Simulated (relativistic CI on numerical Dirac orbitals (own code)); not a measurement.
Computed by Dirac-Coulomb-Breit CI, separate exchange-only KLI orbitals for each configuration, a model potential for QED, unscaled Slater integrals (own radial code, finite nucleus).

CI space (outside the closed core [Ar] 3d10): 4s²4p⁶4d¹⁰, 4s²4p⁶4d⁹4f, 4s²4p⁵4d¹⁰4f, 4s4p⁶4d¹⁰4f, 4s²4p⁶4d⁹5s, 4s²4p⁶4d⁹5p, 4s²4p⁶4d⁹5d, 4s²4p⁵4d¹⁰5s, 4s²4p⁶4d⁹5f, 4s²4p⁵4d¹⁰5p, 4s²4p⁶4d⁹5g, 4s²4p⁶4d⁹6s, 4s²4p⁵4d¹⁰5d, 4s4p⁶4d¹⁰5s, 4s²4p⁶4d⁹6p, 4s²4p⁶4d⁹6d, 4s²4p⁵4d¹⁰5f, 4p⁶4d¹⁰4f², 4p⁶4d⁹4f³, 4p⁵4d¹⁰4f³, 4p⁶4d⁹4f²5s, 4p⁶4d⁹4f²5p, 4p⁶4d⁹4f²5d. Double excitations out of closed p, d and f shells are left out; levels of such configurations are missing from the list, as are those of other unlisted configurations, and high levels can miss mixing partners. These lack a partner that the ground configuration has and come out too high: 4s²4p⁵4d¹⁰5s, 4s²4p⁶4d⁹5f, 4s²4p⁵4d¹⁰5p, 4s²4p⁶4d⁹5g, 4s²4p⁶4d⁹6s.

At this charge energies of transitions that change n are usually good to better than 1 %, and those within a shell (Δn = 0) to a few per cent.

Outline of the computed level scheme of Th XLV. Lowest level of each configuration: 4s²4p⁶4d¹⁰ ¹S0 at 0.000 eV; 4s²4p⁶4d⁹4f ³P°0 at 268.707 eV; 4s²4p⁵4d¹⁰4f ³D1 at 574.506 eV; 4s²4p⁶4d⁹5s ³D3 at 706.843 eV; 4s²4p⁶4d⁹5p ³P°2 at 777.529 eV.

Some strong electric-dipole decays among the lowest 45 levels: 4s²4p⁶4d⁹4f ¹P°1 → 4s²4p⁶4d¹⁰ ¹S0 (8.9e+12 s⁻¹); 4s²4p⁶4d⁹5p ¹P°1 → 4s²4p⁶4d¹⁰ ¹S0 (6.2e+12 s⁻¹); 4s²4p⁵4d¹⁰4f ³G3 → 4s²4p⁶4d⁹4f ³H°4 (5.4e+12 s⁻¹); 4s²4p⁵4d¹⁰4f ³G4 → 4s²4p⁶4d⁹4f ³H°5 (5.2e+12 s⁻¹); 4s²4p⁶4d⁹5p ³D°1 → 4s²4p⁶4d¹⁰ ¹S0 (4.5e+12 s⁻¹); 4s²4p⁵4d¹⁰4f ³F2 → 4s²4p⁶4d⁹4f ³F°2 (3.2e+12 s⁻¹); 4s²4p⁵4d¹⁰4f ³D3 → 4s²4p⁶4d⁹4f ³F°3 (2.9e+12 s⁻¹); 4s²4p⁵4d¹⁰4f ³D3 → 4s²4p⁶4d⁹4f ³D°2 (2.7e+12 s⁻¹).

LS names give the leading component of a level, which can be under half, so a name can repeat, a term be missing and a line seem to break the LS rules.

Timing: the calculation behind this took 4 s (wall time) on one thread of Arm Neoverse V1. The host was shared with other jobs, which can slow a run.
